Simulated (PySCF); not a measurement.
## Field gradients at the hydrogen positions

Species: C₄H₈NPSi.
Cartesian coordinates in Å at the GFN2-xTB level; atoms count from 1:
```xyz
15
C4H8NPSi angstrom
C     -0.2460    1.3093   -0.9715
N      0.4618    0.2806   -0.2589
C      1.8037    0.1287   -0.3231
C      2.2701   -0.9229    0.4084
P      0.9648   -1.7670    1.2209
C     -0.1606   -0.6438    0.5205
Si    -2.0161   -0.6817    0.7798
H     -0.8997    0.8704   -1.7285
H      0.4679    1.9696   -1.4615
H     -0.8597    1.8959   -0.2860
H      2.3864    0.8128   -0.9162
H      3.3073   -1.1965    0.4744
H     -2.6951   -0.8244   -0.5163
H     -2.3255   -1.8062    1.6526
H     -2.4635    0.5830    1.3837
```

Level: PBE0/pcSseg-1 (PySCF, non-relativistic); Q(2H) = 0.00286 b; rigid geometry, the same for H and D, with no vibrational averaging.

Task: Rank these positions by the coupling χzz of a deuteron there, largest first.
A. H8 (methyl hydrogen)
B. H14 (Si–H hydrogen)
C. H9 (methyl hydrogen)
D. H15 (Si–H hydrogen)
E. H11 (aromatic hydrogen)
F. H12 (aromatic hydrogen)

Result: F (233 kHz), E (224 kHz), C (204 kHz), A (199 kHz), B (112 kHz), D (106 kHz).

Task: Give the electric field gradient Vzz (the principal value of largest size), its asymmetry and the 2H coupling at each hydrogen.

Result: 
```
atom  bonded to  bond length (Å)  Vzz (au)     η  χzz (kHz)
  H8         C1            1.092    0.2966  0.06        199
  H9         C1            1.089    0.3040  0.08        204
 H10         C1            1.091    0.2978  0.06        200
 H11         C3            1.077    0.3338  0.11        224
 H12         C4            1.075    0.3461  0.06        233
 H13        Si7            1.470    0.1581  0.03        106
 H14        Si7            1.457    0.1670  0.02        112
 H15        Si7            1.471    0.1574  0.03        106
```

Task: Average by the element that carries the hydrogen.

Result: on C: 212 kHz over 5 positions, mean bond length 1.085 Å; on Si: 108 kHz over 3 positions, mean bond length 1.466 Å.

Task: How does χzz go with the bond length over the 5 C–H bonds?

Result: A straight-line fit has a slope of -18.2 kHz for each 0.01 Å, with a correlation coefficient of -0.99, over lengths from 1.075 to 1.092 Å. The longer bonds have the smaller couplings here.

Geometry: GFN2-xTB; no solvent, vibrations or thermal averaging. GFN2-xTB bond lengths can be off by several hundredths of an ångström, more for odd bonds, and the gradients follow them. With a basis this small, the couplings can be 20 % off.

The PBE0/pcSseg-1 NMR shielding run behind this (15 atoms in its input) took 21 s on one thread (processor not recorded).
